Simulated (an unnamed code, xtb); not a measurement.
One start relaxed at several levels (xtb for GFN2-xTB, else the unnamed code in def2-TZVP with def2 ECPs; the unnamed code runs restricted): ZrBr4, start shape: square planar.

```xyz
5

Zr     0.0000     0.0000     0.0000
Br    -0.1518     2.1160    -1.9423
Br    -2.7313     0.4955     0.7533
Br     0.1518    -2.1160     1.9423
Br     2.7313    -0.4955    -0.7533
```
Charge 0, spin multiplicity 1.

The start has about D4h symmetry, which a relaxation tends to keep; saddle points are then followed down their imaginary modes, and whether a run stops on one can hang on numerical noise. Bonds are judged by distance (1.2 times the sum of covalent radii, 1.32 for bridging hydrogen, 1.5 where pieces are held stiffly; atoms across a flat four-ring of two O, N, S or halogen bridges, and doubly bridged s-block atoms, are not joined).

```tsv
level	first stationary point	lowering from it (kcal/mol)	final structure	point group	Br–Zr bonds (Å)	lowest mode (cm⁻¹)	rough cost (core-s, shared machine)
GFN2-xTB	saddle of order 2, 53i, 37i cm⁻¹	21.3	same bonds, tetrahedral	Td	2.485	49	-
PBE0-D3(BJ)	first-order saddle, 66i cm⁻¹	48.3	same bonds, tetrahedral	Td	2.467	60	600
```
